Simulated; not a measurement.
A set of 12 reactions (substitution), with CCSD(T)/CBS values in kJ/mol:

```csv
reaction,ΔE
`C=CBC=C` + `CNC` → `C=CN(C)C` + `BC=C`,47.9
`CCCCCCCC` + `CCO` → `CCOCC` + `CCCCCC`,34.0
`BCC(C)O` + `C=C(N)O` → `C=C(N)OC` + `BCCO`,59.9
`CCCC(C)C` + `[OH][Sn][SH]` → `CC(C)[O][Sn][SH]` + `CCC`,26.9
`C=C[SiH2][AsH2]` + `N=O` → `C=CN=O` + `[SiH3][AsH2]`,5.2
`CCOC(=O)CC` + `[O]=[Mo]([OH])([OH])([Cl])[Cl]` → `C[O][Mo](=[O])([OH])([Cl])[Cl]` + `CCC(=O)OC`,39.6
`C[O][AlH][CH2]Cl` + HCl → `ClCCl` + `C[O][AlH2]`,77.4
`BC(Cl)I` + H–F → `BC(F)Cl` + HI,63.3
`[NH2][AlH][CH]=S` + `NB(O)Cl` → `NB(Cl)OC=S` + `[NH2][AlH2]`,50.8
`C[CH](C)[AlH][SH]` + `[O]=[W]([OH])([F])=[S]` → `C[O][W](=[O])([F])=[S]` + `C[CH2][AlH][SH]`,31.3
`CCCCCC` + `CCNC` → `CCN(C)C` + `CCCCC`,17.1
`FCCCOCF` + `B[SeH]` → `B[Se]CF` + `OCCCF`,11.2
```

Calculated with an electronic-structure code (gas phase, PBE0-D4/def2-TZVP geometries, no zero-point term in ΔE). CCSD(T)/CBS is the MP2 limit (def2-TZVPP, def2-QZVPP) plus CCSD(T) − MP2 in def2-TZVPP, frozen cores. This one scheme is used for every species. DFT in def2-TZVPP. B3LYP here is the variant with VWN-RPA as its local correlation; programs differ in this. def2 core potentials past Kr. For As, I, Mo, Se, Sn, W outer-core shells are correlated without core-valence functions, which leaves a few kJ/mol of doubt a bond. Scalar relativity is left out up to krypton. One conformer a species, not always the lowest. Close contacts that the SMILES don't draw, and that count in the energies: Cl···Al 2.55 Å in `C[O][AlH][CH2]Cl`; I···B 2.47 Å in `BC(Cl)I`; Cl···B 2.15 Å in `BC(F)Cl`.

Q: Give the mean, mean absolute and largest difference (level minus CCSD(T)/CBS, kJ/mol) for: PBE-D4, r2SCAN-D4, PBE0-D4, B3LYP-D4, ωB97X-V, B2PLYP, PBE0, B3LYP, HF/def2-TZVPP, MP2/def2-TZVPP, CCSD(T)/def2-TZVPP, HF/def2-QZVPP, MP2/def2-QZVPP, HF/CBS(def2). (Estimate.)

A: The calculation gave: 
| level | mean | mean absolute | largest |
| --- | --- | --- | --- |
| PBE-D4 | -7.7 | 7.7 | -20.4 |
| r2SCAN-D4 | -6.8 | 7.9 | -24.8 |
| PBE0-D4 | -4.9 | 5.2 | -17.4 |
| B3LYP-D4 | -8.5 | 9.2 | -21.6 |
| ωB97X-V | -6.3 | 7.6 | -31.4 |
| B2PLYP | -6.7 | 7.1 | -20.1 |
| PBE0 | -5.7 | 5.9 | -23.1 |
| B3LYP | -9.9 | 10.3 | -32.7 |
| HF/def2-TZVPP | -8.2 | 11.5 | -46.3 |
| MP2/def2-TZVPP | 0.1 | 2.6 | 7.6 |
| CCSD(T)/def2-TZVPP | -2.0 | 3.0 | -12.1 |
| HF/def2-QZVPP | -8.3 | 11.5 | -45.1 |
| MP2/def2-QZVPP | 1.2 | 3.3 | 15.0 |
| HF/CBS(def2) | -8.3 | 11.5 | -44.9 |

The largest T1 diagnostic in the set is 0.024, for `[O]=[Mo]([OH])([OH])([Cl])[Cl]` (customary mark 0.02).

CCSD(T)/CBS is a level of theory with its own doubt, and the functionals carry their triple-zeta basis error, so these figures describe this set and don't rank the functionals.

Wall times of runs on species here (2 to 26 atoms): PBE-D4/def2-TZVPP single point (47 runs), 0.2 to 9.5 s each on 2 to 6 threads, plus one NVIDIA H100 GPU for 8 of the runs; r2SCAN-D4/def2-TZVPP single point (47 runs), 0.5 to 15 s each on 2 to 6 threads, plus one NVIDIA H100 GPU for 8 of the runs; MP2/def2-QZVPP single point (40 runs), 4.4 to 55 s each on 2 to 6 threads, plus one NVIDIA H100 GPU for 11 of the runs; PBE0-D4/def2-TZVP vibrational analysis (34 runs), 1.2 s to 6.4 min each on 2 to 4 threads, plus one NVIDIA H100 GPU for 3 of the runs. They ran on various AMD EPYC, Arm Neoverse and Intel Xeon processors (where recorded). Some hosts and some GPUs were shared with other jobs. The program was a development build.
